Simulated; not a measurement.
Reactions of `O[Si]([SiH3])([SiH3])S`.

Calculated with an electronic-structure code (gas phase, PBE0-D4/def2-TZVP geometries, no zero-point term in ΔE). CCSD(T)/CBS adds triple-zeta CCSD(T) − MP2 to the extrapolated MP2 energy (def2 sets, frozen cores). This one scheme is used for every species, atoms too. DFT in def2-TZVPP. No spin–orbit coupling; open shells (•) take unrestricted orbitals. Spin–orbit coupling would lower the free atoms: a little for O, S, Si. Each species was taken in one conformer, which may not be the lowest.

| reaction | MP2/CBS(def2) (kJ/mol) | PBE0-D4 (kJ/mol) |
| --- | --- | --- |
| `O[Si]([SiH3])([SiH3])S` + HCl → `O[Si]([SiH3])([SiH3])Cl` + H₂S | -35 | -33 |
| `O[Si]([SiH3])([SiH3])S` + HCl → `O[Si]([SiH3])(S)Cl` + SiH₄ | -117 | -98 |
| `O[Si]([SiH3])([SiH3])S` + H–F → `O[Si](F)([SiH3])S` + SiH₄ | -149 | -133 |
| `O[Si]([SiH3])([SiH3])S` → `O[Si]S` + `[SiH3][SiH3]` | 151 | 153 |
| `O[Si]([SiH3])([SiH3])S` → `O[SiH2]S[SiH2][SiH3]` | -74 | -56 |
| `O[Si]([SiH3])([SiH3])S` → `O[SiH]([SiH3])S` + `[SiH2]` | 257 | 262 |
| `O[Si]([SiH3])([SiH3])S` → 8 H• + O• + S• + 3 Si• | 4070 | 4009 |
| `O[Si]([SiH3])([SiH3])S` + NH₃ → `N[Si](O)([SiH3])[SiH3]` + H₂S | 22 | 22 |
| `O[Si]([SiH3])([SiH3])S` + `B1C[SiH2]1` → `[SiH3]C1B[SiH2]1` + `O[SiH]([SiH3])S` | -30 | -13 |

(1) Give the CCSD(T)/CBS values in the same order. (Estimate.)

Largest T1 diagnostic: 0.015, for `O[Si]S`.

Answers

(1) Computed: -36, -107, -148, 139, -65, 241, 4067, 17, -24 kJ/mol.

Wall times of runs on species here: PBE0-D4/def2-TZVP vibrational analysis (13 runs), 0.9 s to 4 min each. They ran on 2 to 4 threads of various AMD EPYC and Arm Neoverse processors (where recorded), plus one NVIDIA H100 GPU for one of the runs. Some shared hosts and GPUs; development build.
